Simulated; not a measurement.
Values are calculated unless marked as measured or tabulated.
Species: the cadmium ion Cd10+. Configuration: [Kr] 4d2. Code: a radial shooting solver on a logarithmic mesh with Libxc functionals. Model: Dirac Kohn-Sham, exchange-only LDA, spin-unpolarised, spherical densities, finite nucleus; open shells fill j = l - 1/2 first; Fermi nuclear charge, rms radius 4.6087 fm.

Spin-orbit splittings of the eigenvalues, e(l+1/2) - e(l-1/2), with zeta = 2 splitting/(2l+1) and mean radii in bohr:

| shell | occ. | splitting (eV) | zeta (eV) | <r> j=l-1/2 | <r> j=l+1/2 |
|---|---|---|---|---|---|
| 2p | 6 | 192.1 | 128.1 | 0.1113 | 0.1164 |
| 3p | 6 | 34.56 | 23.04 | 0.3488 | 0.3597 |
| 3d | 10 | 7.066 | 2.826 | 0.3310 | 0.3344 |
| 4p | 6 | 7.140 | 4.760 | 0.8646 | 0.8863 |
| 4d | 2 | 1.216 | 0.4864 | 0.9698 | 0.9765 |
| 5p | 0 | 2.180 | 1.453 | 1.744 | 1.776 |

Time and hardware: the calculation behind this needed 0.14 s of wall time on one thread of Arm Neoverse N1. The host was shared with other jobs.
